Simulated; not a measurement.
Reactions of C2H10BNSi (`BN[SiH](C)C`).

Program: an electronic-structure code. Geometries: PBE0-D4/def2-TZVP. ΔE: electronic, gas phase. CBS: MP2 limit from def2 TZ/QZ plus the TZ coupled-cluster correction, frozen cores. This one scheme is used for every species. Functionals use def2-TZVPP. def2 core potentials past Kr. For Ge, I outer-core shells are correlated without core-valence functions, which leaves a few kJ/mol of doubt a bond. Scalar relativity is left out up to krypton. Each species was taken in one conformer, which may not be the lowest.

| reaction | r2SCAN-D4 (kJ/mol) | B2PLYP (kJ/mol) | MP2/CBS(def2) (kJ/mol) |
| --- | --- | --- | --- |
| `BN[SiH](C)C` + `CC(=N)Cl` → `C/N=C(/C)Cl` + `BN[SiH2]C` | 67 | 62 | 67 |
| `BN[SiH](C)C` + `OB[SiH3]` → `COB[SiH3]` + `BN[SiH2]C` | 95 | 88 | 101 |
| `BN[SiH](C)C` + `[SiH3]Cl` → `C[SiH](C)[SiH2]Cl` + `BN` | 41 | 50 | 54 |
| `BN[SiH](C)C` + H₂ → `C[SiH2]C` + `BN` | 29 | 22 | 38 |
| `BN[SiH](C)C` + HI → `C[SiH](C)I` + `BN` | -53 | -50 | -62 |
| `BN[SiH](C)C` + `Cl[SiH2][S][GeH3]` → `C[SiH](C)S[SiH2]Cl` + `B[NH][GeH3]` | 22 | 24 | 18 |

Task: Give the CCSD(T)/CBS values in the same order. (An estimate is asked.)

Result: the program gave: 67, 95, 49, 31, -52, 21 kJ/mol.

Largest T1 diagnostic: 0.014, for `OB[SiH3]`.

Wall times of runs on species here: PBE0-D4/def2-TZVP vibrational analysis (14 runs), 0.15 s to 3.8 min each. They ran on 2 to 4 threads of various Arm Neoverse and Intel Xeon processors (where recorded). Some shared hosts; development build.
